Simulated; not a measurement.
Calculated with an electronic-structure code (gas phase, PBE0-D4/def2-TZVP geometries, no zero-point term in ΔE). CCSD(T)/CBS adds triple-zeta CCSD(T) − MP2 to the extrapolated MP2 energy (def2 sets, frozen cores). Functionals use def2-TZVPP. B3LYP here is the variant with VWN-RPA as its local correlation; programs differ in this. def2 core potentials past Kr. For Ga, Sn outer-core shells are correlated without core-valence functions, which leaves a few kJ/mol of doubt a bond. Scalar relativity is left out up to krypton. One conformer a species, not always the lowest.

`[GaH2][SnH3]` + `OC(F)(F)F` → `FC(F)(F)[O][SnH3]` + `[GaH3]`  (cleavage of the Sn–Ga bond)

Q: Is it downhill or uphill in electronic energy at CCSD(T)/CBS, and by how much? (Estimate.)

A: the program gave: Uphill: ΔE = +16.2 kJ/mol.

Q: What do these levels give: B3LYP-D4, r2SCANh-D4, ωB97M-V, r2SCAN0, CCSD(T)/def2-SVP, CCSD(T)/def2-TZVPP? (Best estimate.)

A: The calculation gave: B3LYP-D4 13.9, r2SCANh-D4 17.7, ωB97M-V 12.4, r2SCAN0 21.9, CCSD(T)/def2-SVP 12.9, CCSD(T)/def2-TZVPP 16.1 kJ/mol.

Largest T1 diagnostic among the species: 0.014.

From r2SCAN to r2SCAN0 (25 % exact exchange), in def2-TZVPP and without D4, ΔE moves by +6.0 kJ/mol. The D4 term adds −3.4 kJ/mol with B3LYP and −1.8 kJ/mol with PBE0; it sums over pairs of atoms, weighted by their polarisabilities, and B3LYP, whose exchange is more repulsive, gets the larger term. Leaving LDA and LC-ωPBE aside and taking each functional with its dispersion term where it has one, the values, not all of them listed here, spread over 30.2 kJ/mol, from B97M-V to HSE06-D4. LDA lies +4.7 kJ/mol from PBE without D4.

Wall times of runs on species here (4 to 9 atoms): HSE06-D4/def2-TZVPP single point, 1 s on 2 threads; B3LYP-D4/def2-TZVPP single point (4 runs), 1.1 to 5.5 s each on 2 to 4 threads; wB97M-V/def2-TZVPP single point (4 runs), 2.8 to 14 s each on 2 to 4 threads; PBE0-D4/def2-TZVP vibrational analysis (4 runs), 14 s to 2.8 min each on 2 to 4 threads. They ran on Arm Neoverse V1 or Arm Neoverse V2 (where recorded). Some hosts were shared, and the program was a development build.
